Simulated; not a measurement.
Geometry optimisation, RKS B3LYP/6-31G*.

The input (input.yaml):

```yaml
crystal:
  periodic: [false, false, false]
  atoms:
    - { symbol: B, position_ang: [-0.069996, -0.190541, -0.08545] }
    - { symbol: H, position_ang: [-0.122641, -0.5526, 1.052193] }
    - { symbol: C, position_ang: [1.318722, 0.048355, -0.802928] }
    - { symbol: H, position_ang: [1.797386, -0.92875, -0.967126] }
    - { symbol: H, position_ang: [1.237112, 0.535883, -1.78367] }
    - { symbol: H, position_ang: [2.024261, 0.62623, -0.194944] }
    - { symbol: "N", position_ang: [-1.280564, -0.149897, -0.792627] }
    - { symbol: H, position_ang: [-2.172571, -0.38363, -0.379175] }
    - { symbol: H, position_ang: [-1.342841, 0.071545, -1.777939] }
    - { symbol: "N", position_ang: [-0.272409, 2.201259, 1.284054] }
    - { symbol: H, position_ang: [-0.914757, 2.19672, 0.495897] }
    - { symbol: H, position_ang: [0.649948, 2.411103, 0.907967] }
    - { symbol: H, position_ang: [-0.23655, 1.222323, 1.620348] }
basis:
  gaussian: { orbitals: "6-31G*" }
hamiltonian:
  xc: b3lyp
relax:
  f_tol: 0.03
  max_steps: 50
```

Launched with:

```bash
$ dft run input.yaml --threads 1 --pin off --max-ram 2048MiB --backend cpu --events-out ev --progress --plain --runs-dir out
```

Task: Where does it end, and by what steps?

Result: The forces met the threshold. The force dipped under the threshold on the way, but the program's further checks kept it going. After 14 steps the energy has fallen by 0.186 eV; H13 moved furthest, 1.03 Å.

```tsv
step	energy less start (eV)	largest force component (eV/Å)	accepted
0	0.0000	0.911	yes
1	-0.1202	0.305	yes
2	-0.1559	0.204	yes
3	-0.1662	0.317	yes
4	-0.1774	0.109	yes
5	-0.1799	0.189	yes
6	-0.1835	0.048	yes
7	-0.1746	0.593	no
8	-0.1849	0.026	yes
9	-0.1855	0.116	yes
10	-0.1860	0.056	yes
11	-0.1859	0.053	no
12	-0.1860	0.019	yes
13	-0.1862	0.007	yes
14	-0.1863	0.027	yes
```

```xyz
13
Properties=species:S:1:pos:R:3
B -0.024 -0.513 -0.272
H -0.077 -1.073 0.790
C 1.361 -0.182 -0.953
H 1.957 -1.097 -1.080
H 1.281 0.305 -1.933
H 1.959 0.472 -0.303
N -1.245 -0.165 -0.864
H -2.143 -0.385 -0.456
H -1.316 0.292 -1.765
N -0.466 2.594 1.407
H -0.850 1.937 0.727
H 0.440 2.881 1.038
H -0.263 2.041 2.240
```

Whether the end is a true minimum wasn't checked by a vibrational analysis.

Time of the run: 28 s on 1 thread of Intel(R) Xeon(R) 6975P-C (Granite Rapids) (shared host), peak memory 0.17 GiB.
